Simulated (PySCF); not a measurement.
Mean polarisability (bohr³) of eight compounds of closed-shell metals: PBE beside PBE0, computed with PySCF for isolated molecules in the bases named; differences from unrounded values. The eight are the first of their class met in an unordered collection, after screening for sound electronic states; none was chosen by its value. Each molecule has one DFT geometry for both levels.

```tsv
molecule	basis	PBE0	PBE	difference
Al(Cl)(Me)(vinyl) (C3H6AlCl), SMILES [CH3][Al]([Cl])[CH]=C	def2-TZVP	72.6	75.3	2.7
CH6AlOP, SMILES [CH3][Al]([OH])[PH2]	def2-TZVP	69.2	72.2	3.0
Zn(F)(OSiH3) (FH3OSiZn), SMILES [Zn]([O][SiH3])[F]	def2-TZVP	47.3	51.1	3.8
Al(Cl)3(NH3) (AlCl3H3N), SMILES N.[Cl][Al]([Cl])[Cl] (of its parts, which are bonded in the computed structure), neutral, multiplicity 1	def2-TZVP	66.5	69.4	3.0
Ga(F)(OH)2(OH2) (FGaH₄O₃), SMILES O.[OH][Ga]([OH])[F] (of its parts, which are bonded in the computed structure), neutral, multiplicity 1	def2-TZVP	37.3	40.5	3.1
C₂H₇GaO, SMILES C[O][GaH][CH3]	def2-TZVP	57.5	60.6	3.1
Al(H)2(Me)(MeCN) (C3H8AlN), SMILES CC#N.[CH3][AlH2] (of its parts, which are bonded in the computed structure), neutral, multiplicity 1	def2-TZVP	74.8	79.9	5.1
Mg(F)(NMe2) (C₂H₆FMgN), SMILES [N](C)(C)[Mg][F]	def2-TZVP	54.2	59.2	5.0
```

PBE lies below PBE0 in 0 and above it in 8 of the eight; the mean signed difference is 3.6 and the largest 5.1 bohr³.
